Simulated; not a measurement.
Consider the redistribution: `C[N]([SiH3])[ZnH]` + `OCC(F)[SiH3]` → `F[CH]([SiH3])[ZnH]` + `CN([SiH3])CO`.

Gas-phase electronic energies from the program, PBE0-D4/def2-TZVP geometries. CCSD(T)/CBS adds triple-zeta CCSD(T) − MP2 to the extrapolated MP2 energy (def2 sets, frozen cores). DFT in def2-TZVPP. B3LYP here is the variant with VWN-RPA as its local correlation; programs differ in this. Scalar relativity is left out up to krypton. Each species was taken in one conformer, which may not be the lowest.

`C[N]([SiH3])[ZnH]`:

Cartesian coordinates in Å:
```
C 1.320 -0.609 0.206
N 0.101 0.187 0.180
Si -1.190 -0.339 -0.812
Zn -0.114 1.719 1.157
H 1.133 -1.633 0.558
H 2.075 -0.181 0.871
H 1.781 -0.685 -0.788
H -0.825 -0.410 -2.260
H -1.701 -1.693 -0.440
H -2.292 0.654 -0.643
H -0.288 2.991 1.971
```

`OCC(F)[SiH3]`:

```xyz
12

O     1.648    0.870   -0.137
C     1.103   -0.327   -0.640
C    -0.400   -0.371   -0.543
F    -0.928    0.540   -1.476
Si   -1.084    0.095    1.176
H     1.300    1.596   -0.663
H     1.520   -1.140   -0.039
H     1.402   -0.494   -1.685
H    -0.751   -1.368   -0.838
H    -0.910    1.544    1.432
H    -2.531   -0.240    1.213
H    -0.369   -0.708    2.202
```

`F[CH]([SiH3])[ZnH]`:

```xyz
9

F     0.002    1.407   -1.358
C    -0.179    0.765   -0.109
Si   -0.688   -1.024   -0.368
Zn    1.490    0.970    0.930
H    -0.991    1.293    0.409
H     0.401   -1.790   -1.032
H    -0.910   -1.596    0.992
H    -1.930   -1.170   -1.174
H     2.806    1.145    1.710
```

`CN([SiH3])CO`:

```xyz
14

C    -1.057   -1.086   -0.005
N    -0.089   -0.008    0.035
Si   -0.176    1.208    1.251
C     1.115   -0.257   -0.700
O     0.906   -0.301   -2.092
H    -1.255   -1.379   -1.039
H    -2.002   -0.763    0.438
H    -0.712   -1.975    0.541
H     0.717    2.321    0.834
H     0.245    0.765    2.614
H    -1.587    1.666    1.357
H     1.850    0.514   -0.436
H     1.543   -1.237   -0.455
H     0.502    0.534   -2.347
```

| level | ΔE (kJ/mol) | difference from CCSD(T)/CBS |
| --- | --- | --- |
| r2SCAN-D4 | 69.7 | -3.2 |
| PBE0-D4 | 63.7 | -9.2 |
| B3LYP-D4 | 65.2 | -7.7 |
| ωB97X-V | 68.3 | -4.6 |
| ωB97M-V | 67.0 | -5.9 |
| B2PLYP | 70.0 | -2.9 |
| r2SCAN | 69.7 | -3.2 |
| PBE0 | 63.4 | -9.5 |
| MP2/def2-TZVPP | 75.8 | 2.9 |
| SCS-MP2/def2-TZVPP | 75.4 | 2.5 |
| CCSD/def2-TZVPP | 73.1 | 0.2 |
| CCSD(T)/def2-TZVPP | 72.7 | -0.2 |
| HF/def2-QZVPP | 75.3 | 2.4 |
| MP2/def2-QZVPP | 76.3 | 3.4 |
| MP2/CBS(def2) | 76.0 | 3.1 |
| CCSD/CBS(def2) | 73.3 | 0.4 |
| CCSD(T)/CBS | 72.9 | 0 |

Largest T1 diagnostic among the species: 0.015.

From PBE to PBE0 (25 % exact exchange), in def2-TZVPP and without D4, ΔE moves by +3.5 kJ/mol.

CCSD(T)/CBS has its own doubt, a few kJ/mol, so smaller differences from it don't rank the levels.

Wall-clock times of runs on species here (9 to 14 atoms): PBE0-D4/def2-TZVPP single point (4 runs), 1.9 to 5 s each; B3LYP-D4/def2-TZVPP single point (4 runs), 3.2 to 8 s each; wB97X-V/def2-TZVPP single point (4 runs), 4.7 to 14 s each; wB97M-V/def2-TZVPP single point (4 runs), 6.5 to 20 s each; MP2/def2-QZVPP single point (2 runs), 19 to 42 s each; CCSD(T)/def2-TZVPP single point (2 runs), 2.5 to 5.6 min each. They ran on 4 threads of various Arm Neoverse and Intel Xeon processors. The hosts were shared, so the times are rough. The program was a development build.
